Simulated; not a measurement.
Ionisation ladder of californium, from Cf88+ to Cf97+. Each ion is in the ground configuration listed by NIST, and IE = E(next ion) - E(this ion), with E = 0 for the bare nucleus. Method: Dirac Kohn-Sham, exchange-only PBE, spin-unpolarised, spherical densities, finite nucleus; open shells fill j = l - 1/2 first; Fermi nuclear charge, rms radius 5.84 fm (estimated from 0.836 A^(1/3) + 0.57 fm); computed with a radial shooting solver on a logarithmic mesh with Libxc functionals.

species  configuration  E (hartree)  IE, Delta-SCF (eV)  -e(HOMO) (eV)   HOMO  <r> HOMO (bohr)  IE, NIST (eV)    kind  error (eV)
Cf88+             [Ne]  -21113.0910               29098          28867  2p3/2           0.0511          29000  theory       +97.7
Cf89+     [He] 2s2 2p5  -20043.7705               29560          29329  2p3/2           0.0508          29500  theory       +60.2
Cf90+     [He] 2s2 2p4  -18957.4545               30024          29792  2p3/2           0.0506          30000  theory       +23.9
Cf91+     [He] 2s2 2p3  -17854.0967               30488          30256  2p3/2           0.0503          30500  theory       -11.7
Cf92+     [He] 2s2 2p2  -16733.6738               36659          36362  2p1/2           0.0397          36500  theory      +158.6
Cf93+     [He] 2s2 2p1  -15386.4951               37252          36955  2p1/2           0.0395          37100  theory      +151.8
Cf94+         [He] 2s2  -14017.5180               38093          37864  2s1/2           0.0494          37900  theory      +192.8
Cf95+         [He] 2s1  -12617.6325               38540          38319  2s1/2           0.0492          38444  theory       +96.4
Cf96+             [He]  -11201.3155              151513         150559  1s1/2           0.0123         150593  theory      +919.6
Cf97+              1s1   -5633.3297              153291         152451  1s1/2           0.0123         153124  theory      +166.7

Reference values: NIST Atomic Spectra Database (exp. = measured, semi-emp. = semi-empirical, theory = theoretical value adopted there). Errors are taken from the NIST values before rounding. The ionisation energy per charge of the ion left behind rises most, in proportion, at Cf96+ ([He]), from 401.46 to 1562.0 eV. Spin polarisation and multiplet splitting are left out, so open shells lie too high by an amount that depends on their filling.

Beside tabulated values, note that spin-unpolarised runs miss the spin-polarisation part of the exchange energy of open shells.

Timing: 10 timed runs behind this took 0.01 to 0.04 s of wall time each (median 0.03 s), on one thread (processor not recorded).
